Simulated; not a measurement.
A set of 12 reactions (ligand exchange), with CCSD(T)/CBS values in kJ/mol:

```
                                                                             reaction      ΔE
             `F[CH2][InH][SiH3]` + `CNB[SiH3]` → `CN([SiH3])B[SiH3]` + `F[CH2][InH2]`     4.8
                         `B[Si](C)(F)S` + `O[SiH](O)F` → `BO[SiH](O)F` + `C[SiH](F)S`  -147.6
                `[NH2][Hf]([OH])([F])[Cl]` + NH₃ → `[NH2][Hf]([NH2])([OH])[Cl]` + H–F   113.0
                               `B[SiH](Br)N=C` + `OC(O)O` → `BOC(O)O` + `C=N[SiH2]Br`  -147.7
                     `CS[SiH](Cl)Cl` + `C=C[SiH2]N` → `C=C[SiH2]N[SiH](Cl)Cl` + CH₃SH   -15.3
                          `C[O][Mg][O][SiH3]` + H₂Te → `[SiH3][TeH]` + `C[O][Mg][OH]`    65.1
  `[SiH3][SnH2][SiH3]` + `O[CH2][AlH][Cl]` → `[SiH3]O[CH2][AlH][Cl]` + `[SiH3][SnH3]`   -62.2
             `C[O][Al]([NH2])[SiH3]` + `OB(S)Cl` → `[SiH3]OB(S)Cl` + `C[O][AlH][NH2]`   -74.8
                          `N[Si](N)([SiH3])[SiH3]` + H–F → `N[Si](N)(F)[SiH3]` + SiH₄  -167.1
                                `N[Si](N)(F)[SiH3]` + H–F → `N[Si](F)(F)[SiH3]` + NH₃   -82.1
                              `NC#[C][GeH3]` + `CC(=O)O` → `CC(=O)[O][GeH3]` + `C#CN`   -10.6
`C[O][Al]([NH2])[SiH3]` + `[BH2][AlH][OH]` → `[BH2][AlH][O][SiH3]` + `C[O][AlH][NH2]`   -97.7
```

Calculated with an electronic-structure code (gas phase, PBE0-D4/def2-TZVP geometries, no zero-point term in ΔE). CCSD(T)/CBS is the MP2 limit (def2-TZVPP, def2-QZVPP) plus CCSD(T) − MP2 in def2-TZVPP, frozen cores. This one scheme is used for every species. Functionals use def2-TZVPP. Elements past krypton have def2 core potentials. For Br, Ge, Hf, In, Mg, Sn, Te outer-core shells are correlated without core-valence functions, which leaves a few kJ/mol of doubt a bond. Scalar relativity is left out up to krypton. One conformer a species, not always the lowest. Close contacts that the SMILES don't draw, and that count in the energies: S···B 2.10 Å in `B[Si](C)(F)S`; Br···B 2.40 Å in `B[SiH](Br)N=C`.

(1) Give the mean, mean absolute and largest difference (level minus CCSD(T)/CBS, kJ/mol) for: PBE-D4, r2SCAN-D4, PBE0-D4, ωB97X-V, r2SCAN, PBE0, HF/def2-TZVPP, MP2/def2-TZVPP, CCSD/def2-TZVPP, CCSD(T)/def2-TZVPP, HF/def2-QZVPP, MP2/def2-QZVPP, HF/CBS(def2), MP2/CBS(def2). (An estimate is asked.)

The largest T1 diagnostic in the set is 0.015, for `[NH2][Hf]([OH])([F])[Cl]` (customary mark 0.02).

CCSD(T)/CBS is a level of theory with its own doubt, and the functionals carry their triple-zeta basis error, so these figures describe this set and don't rank the functionals.

Answers

(1) The calculation gave: 
| level | mean | mean absolute | largest |
| --- | --- | --- | --- |
| PBE-D4 | 15.1 | 18.0 | 38.6 |
| r2SCAN-D4 | 4.5 | 6.9 | 17.3 |
| PBE0-D4 | 10.0 | 12.2 | 24.3 |
| ωB97X-V | -0.4 | 3.2 | 13.0 |
| r2SCAN | 4.7 | 7.5 | 16.8 |
| PBE0 | 10.4 | 12.5 | 22.2 |
| HF/def2-TZVPP | -17.6 | 23.8 | -67.1 |
| MP2/def2-TZVPP | -2.7 | 3.8 | -8.0 |
| CCSD/def2-TZVPP | -2.9 | 5.0 | -10.2 |
| CCSD(T)/def2-TZVPP | -0.5 | 2.5 | -5.8 |
| HF/def2-QZVPP | -18.9 | 25.6 | -69.6 |
| MP2/def2-QZVPP | -2.8 | 3.9 | -9.7 |
| HF/CBS(def2) | -19.1 | 25.9 | -70.0 |
| MP2/CBS(def2) | -2.1 | 3.9 | -9.8 |

Wall-clock times of runs on species here (2 to 15 atoms): PBE-D4/def2-TZVPP single point (42 runs), 0.2 to 10 s each on 2 to 4 threads, plus one NVIDIA H100 GPU for 2 of the runs; r2SCAN-D4/def2-TZVPP single point (42 runs), 0.5 to 12 s each on 2 to 4 threads, plus one NVIDIA H100 GPU for 2 of the runs; wB97X-V/def2-TZVPP single point (42 runs), 0.4 to 22 s each on 2 to 4 threads, plus one NVIDIA H100 GPU for 2 of the runs; MP2/def2-QZVPP single point (33 runs), 5.5 to 51 s each on 2 to 4 threads, plus one NVIDIA H100 GPU for 3 of the runs; PBE0-D4/def2-TZVP relaxation (42 runs), 0.76 s to 2 min each on 2 to 4 threads, plus one NVIDIA H100 GPU for 2 of the runs; PBE0-D4/def2-TZVP vibrational analysis (33 runs), 1.2 s to 8.4 min each on 2 to 4 threads. They ran on various AMD EPYC, Arm Neoverse and Intel Xeon processors (where recorded). Some hosts and some GPUs were shared with other jobs. The program was a development build.
